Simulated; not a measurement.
Q: All-electron atom: Ac+ in [Rn] 7s2 (the NIST ground configuration). All-electron calculation, Dirac Kohn-Sham, PBE, spin-unpolarised, spherical densities, point nucleus; speed of light set to 1370.36 atomic units (10 times the physical value, a model run). Program: a radial shooting solver on a logarithmic mesh with Libxc functionals. Some entries of the table are withheld. Estimate them.

orbital  occ.  eigenvalue (hartree)  <r^2> (bohr^2)  <r> (bohr)
1s1/2       2             -3449.277       0.0003849     0.01697
2s1/2       2             -594.1837        0.005925     0.07112
2p1/2       2             -574.1195        0.004353     0.05998
2p3/2       4             -573.2353        0.004364     0.06007
3s1/2       2             -147.9186         0.03593      0.1776
3p1/2       2             -138.1920         0.03284      0.1686
3p3/2       4             -137.9939         0.03290      0.1688
3d3/2       4             -119.8505         0.02498      0.1465
3d5/2       6             -119.7959         0.02500      0.1465
4s1/2       2             -36.55411          0.1639      0.3818
4p1/2       2             -32.12980          0.1653         (1)
4p3/2       4             -32.07978          0.1655         (2)
4d3/2       4             -23.86327          0.1663      0.3804
4d5/2       6             -23.85080          0.1664      0.3805
4f5/2       6                   (3)          0.1622      0.3720
4f7/2       8                   (4)          0.1622      0.3720
5s1/2       2              -8.01564          0.7170      0.8016
5p1/2       2              -6.36031          0.7914      0.8403
5p3/2       4              -6.34904          0.7927      0.8410
5d3/2       4              -3.50001           1.026      0.9509
5d5/2       6              -3.49775           1.027      0.9512
6s1/2       2              -1.46495           3.554       1.786
6p1/2       2              -1.00758           4.495       2.003
6p3/2       4              -1.00573           4.503       2.005
7s1/2       2              -0.31123           20.67       4.313

A: 
(1) 4p1/2 <r> (bohr): 0.3820
(2) 4p3/2 <r> (bohr): 0.3823
(3) 4f5/2 eigenvalue (hartree): -12.53929
(4) 4f7/2 eigenvalue (hartree): -12.53582

Cost: the calculation behind this took 0.2 s (wall time) on one thread (processor not recorded).
